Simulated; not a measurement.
The numbers below are computed, except where a source is named.
Excited configurations of No2+: one electron is placed in a higher orbital outside [Rn] 5f13. The ground configuration is [Rn] 5f14. Code: a radial shooting solver on a logarithmic mesh with Libxc functionals. Model: Dirac Kohn-Sham, PBE, spin-unpolarised, spherical densities, finite nucleus; open shells fill j = l - 1/2 first; Fermi nuclear charge, rms radius 5.9 fm (estimated from 0.836 A^(1/3) + 0.57 fm). Excitation = E - E(ground); binding = E(ion) - E, where the ion is the core of charge +3; n* = 3/sqrt(2 binding) in atomic units, and the quantum defect is n - n*.

6d3/2: excitation (eV) 7.722; binding (eV) 19.570; n* 2.501; eigenvalue (eV) -15.000; <r> (bohr) 2.424
6f5/2: excitation (eV) 19.420; binding (eV) 7.872; n* 3.944; eigenvalue (eV) -6.241; <r> (bohr) 5.780
7s1/2: excitation (eV) 5.741; binding (eV) 21.550; n* 2.384; eigenvalue (eV) -17.983; <r> (bohr) 3.035
7d3/2: excitation (eV) 17.836; binding (eV) 9.456; n* 3.599; eigenvalue (eV) -7.872; <r> (bohr) 5.751
7f5/2: excitation (eV) 22.036; binding (eV) 5.256; n* 4.827; eigenvalue (eV) -4.352; <r> (bohr) 9.920

The Delta-SCF ionisation energy is 27.292 eV (NIST Atomic Spectra Database: 25.8 eV, semi-empirical). Self-interaction in the functional shifts the binding energies and quantum defects, so they are the method's values and not measured ones. Spin polarisation and multiplet splitting are left out, so open shells lie too high by an amount that depends on their filling.

Beside tabulated values, note that spin-unpolarised runs miss the spin-polarisation part of the exchange energy of open shells.

Run times: 7 timed runs behind this needed 0.26 to 0.3 s of wall time each (median 0.27 s), on one thread (processor not recorded).
